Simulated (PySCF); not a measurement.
Ionisation energy of Np(49+) by level of theory

Np(49+) [Kr] 4d8 [4d3/2^4 4d5/2^4, M_J = 4] → Np(50+) [Kr] 4d7 [4d3/2^4 4d5/2^3, M_J = 9/2], as a difference of total energies. Calculation: PySCF 2.14, in an uncontracted even-tempered set (16 s from 7.1 bohr⁻², ratio 2.8; 14 p from 9.3 bohr⁻², ratio 2.8; 9 d from 9.3 bohr⁻², ratio 2.8; 3 f from 39 bohr⁻², ratio 3); the two-component X2C-1e Hamiltonian. Correlated levels: [Ar] 3d10 frozen; the 90 highest virtual spinors dropped. "Screened" scales the spin-orbit matrix elements by Boettger's factors to mimic the two-electron term; Breit and QED terms are absent.

```json
{"method": "GHF (spin-free)", "ionisation energy (eV)": "2840.8"}
{"method": "GMP2 (spin-free)", "ionisation energy (eV)": "2841.3"}
{"method": "GHF (screened spin-orbit)", "ionisation energy (eV)": "2816.9"}
{"method": "GMP2 (screened spin-orbit)", "ionisation energy (eV)": "2817.3"}
```

Breit and QED terms and the two-electron picture change are absent.

The spin-free rows relax to the high-spin LS determinant and lack the spin-orbit shift.

The labels give the starting determinants; with spin-orbit coupling the two ends relaxed to ⟨J²⟩ = 20.00, ⟨L²⟩ = 13.48, ⟨S²⟩ = 1.94 and ⟨J²⟩ = 24.75, ⟨L²⟩ = 16.55, ⟨S²⟩ = 2.62.

For comparison: 2817 ± 4 eV (theoretical estimate listed by NIST; NIST Atomic Spectra Database, ionization energies).
